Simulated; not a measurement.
All-electron atom: Pu in [Rn] 5f6 7s2 (the NIST ground configuration).

Method: Dirac Kohn-Sham, revPBE, spin-unpolarised, spherical densities, point nucleus; open shells are shared between the two j in proportion to 2j + 1; computed with a radial shooting solver on a logarithmic mesh with Libxc functionals.

Energy parts (hartree):
| part | energy |
|---|---|
| total | -29692.5716 |
| kinetic | 36902.1706 |
| electron-nucleus | -77138.9534 |
| Hartree | 11043.2654 |
| exchange-correlation | -499.0543 |

Orbitals (lengths in bohr, moments of r in powers of bohr; <r^-3> diverges for s and p1/2):
\begin{tabular}{lrrrr}
orbital & occ. & eigenvalue (hartree) & <r^-3> & small-component weight \\ \hline
1s1/2 & 2 & -4487.297 & - & 1.34e-01 \\
2s1/2 & 2 & -844.8213 & - & 3.18e-02 \\
2p1/2 & 2 & -814.8571 & - & 3.19e-02 \\
2p3/2 & 4 & -658.1254 & 38210 & 2.67e-02 \\
3s1/2 & 2 & -214.6700 & - & 1.09e-02 \\
3p1/2 & 2 & -201.1157 & - & 1.09e-02 \\
3p3/2 & 4 & -164.7926 & 9568 & 9.36e-03 \\
3d3/2 & 4 & -143.6465 & 1707 & 9.26e-03 \\
3d5/2 & 6 & -136.3728 & 1297 & 8.88e-03 \\
4s1/2 & 2 & -55.33579 & - & 4.00e-03 \\
4p1/2 & 2 & -49.20152 & - & 3.90e-03 \\
4p3/2 & 4 & -39.62921 & 2554 & 3.31e-03 \\
4d3/2 & 4 & -29.95767 & 429.4 & 3.10e-03 \\
4d5/2 & 6 & -28.21082 & 317.3 & 2.96e-03 \\
4f5/2 & 6 & -15.48778 & 79.37 & 2.62e-03 \\
4f7/2 & 8 & -15.02406 & 74.07 & 2.56e-03 \\
5s1/2 & 2 & -12.33643 & - & 1.31e-03 \\
5p1/2 & 2 & -9.92123 & - & 1.21e-03 \\
5p3/2 & 4 & -7.59959 & 616.7 & 1.01e-03 \\
5d3/2 & 4 & -4.08181 & 86.41 & 8.08e-04 \\
5d5/2 & 6 & -3.73689 & 62.84 & 7.62e-04 \\
5f5/2 & 2.57143 & -0.08977 & 6.799 & 3.34e-04 \\
5f7/2 & 3.42857 & -0.05263 & 6.043 & 3.13e-04 \\
6s1/2 & 2 & -1.79155 & - & 3.14e-04 \\
6p1/2 & 2 & -1.09821 & - & 2.47e-04 \\
6p3/2 & 4 & -0.73565 & 90.48 & 1.82e-04 \\
7s1/2 & 2 & -0.13992 & - & 3.29e-05 \\
\end{tabular}

The highest occupied level is 5f7/2 at -1.432 eV. Summed over all electrons, <r^2> = 98.73 bohr^2, which gives a Langevin (diamagnetic) susceptibility term of -78.2 x 10^-6 cm^3/mol.

Time and hardware: the calculation behind this took 0.31 s of wall time on one thread (processor not recorded).
